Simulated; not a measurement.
A set of 12 reactions (substitution), with CCSD(T)/CBS values in kJ/mol:

```csv
reaction,ΔE
`CNCNC` + `[OH][GeH]` → `C[O][GeH]` + `CNCN`,19.4
`BCC(C)=S` + `C/N=C/O` → `BCO/C=N/C` + `CC=S`,71.7
`CC(=N)CF` + `O[SiH2][SiH3]` → `FCO[SiH2][SiH3]` + `CC=N`,39.7
`OBCO` + H–F → `OCF` + `BO`,53.8
`CC[CH](C)[AlH2]` + `C[N](C)[Hf]([OH])([Cl])[N](C)C` → `CC[O][Hf]([Cl])([N](C)C)[N](C)C` + `C[CH2][AlH2]`,25.5
`BOC(=N)Cl` + `C=C=N` → `C=C=NC(=N)Cl` + `BO`,-26.1
`COB(C)Br` + `[NH2][In]([F])[F]` → `C[NH][In]([F])[F]` + `COBBr`,101.2
`C[C@H]1C[C@@H]1C` + `C[CH2][Al]([OH])[SH]` → `C[CH2][Al]([SH])[O]C` + `CC1CC1`,67.8
`C=C([SiH3])BN` + CH₃NH₂ → `C=C([SiH3])NC` + `BN`,56.9
`OB(O)CI` + H–F → `FCI` + `OBO`,100.9
`CCC(O)CC` + `C[NH][SnH]([F])[Cl]` → `CC[N](C)[SnH]([F])[Cl]` + `CCCO`,29.5
`O=CC[SiH](O)Cl` + `[NH2][SbH2]` → `O=C[NH][SbH2]` + `C[SiH](O)Cl`,-72.7
```

Computed with an electronic-structure code on PBE0-D4/def2-TZVP structures; ΔE is electronic, products minus reactants. CCSD(T)/CBS adds triple-zeta CCSD(T) − MP2 to the extrapolated MP2 energy (def2 sets, frozen cores). This one scheme is used for every species. Double bonds are as drawn, so ΔE can hold a change between cis and trans. DFT in def2-TZVPP. def2 core potentials past Kr. For Br, Ge, Hf, I, In, Sb, Sn outer-core shells are correlated without core-valence functions, which leaves a few kJ/mol of doubt a bond. Scalar relativity is left out up to krypton. One conformer a species, not always the lowest.

Question: Give the mean, mean absolute and largest difference (level minus CCSD(T)/CBS, kJ/mol) for: PBE-D4, r2SCAN-D4, ωB97X-V, ωB97M-V, B2PLYP, PBE, r2SCAN, PBE0, MP2/def2-TZVPP, SCS-MP2/def2-TZVPP, CCSD(T)/def2-TZVPP, HF/def2-QZVPP, MP2/def2-QZVPP, MP2/CBS(def2). (Best estimate.)

Answer: The calculation gave: 
```
             level  mean  mean absolute  largest
            PBE-D4  -6.3            6.3    -18.4
         r2SCAN-D4  -4.8            5.9    -17.3
           ωB97X-V  -5.6            6.9    -18.5
           ωB97M-V  -3.0            4.7    -13.3
            B2PLYP  -6.2            6.6    -17.3
               PBE  -7.3            7.6    -24.9
            r2SCAN  -5.0            6.1    -19.1
              PBE0  -4.1            4.7    -16.4
    MP2/def2-TZVPP   1.1            2.8      5.7
SCS-MP2/def2-TZVPP  -2.9            3.3    -10.2
CCSD(T)/def2-TZVPP  -2.1            2.8     -7.2
     HF/def2-QZVPP  -8.8           12.6    -30.3
    MP2/def2-QZVPP   2.2            4.1      7.8
     MP2/CBS(def2)   3.1            5.2      9.6
```

The largest T1 diagnostic in the set is 0.017, for `O=C[NH][SbH2]` (customary mark 0.02).

CCSD(T)/CBS is a level of theory with its own doubt, and the functionals carry their triple-zeta basis error, so these figures describe this set and don't rank the functionals.

Wall-clock times of runs on species here (2 to 28 atoms): PBE-D4/def2-TZVPP single point (46 runs), 0.2 to 13 s each on 2 to 11 threads, plus one NVIDIA H100 GPU for 6 of the runs; B97M-V/def2-TZVPP single point (36 runs), 0.45 to 19 s each on 2 to 11 threads, plus one NVIDIA H100 GPU for 5 of the runs; CCSD(T)/def2-QZVPP single point (6 runs), 0.75 to 54 s each on 2 to 4 threads, plus one NVIDIA H100 GPU for 2 of the runs; PBE0-D4/def2-TZVP vibrational analysis (33 runs), 1.2 s to 5.1 min each on 2 to 4 threads, plus one NVIDIA H100 GPU for 2 of the runs. They ran on various AMD EPYC, Arm Neoverse and Intel Xeon processors (where recorded). Some hosts and some GPUs were shared with other jobs. The program was a development build.
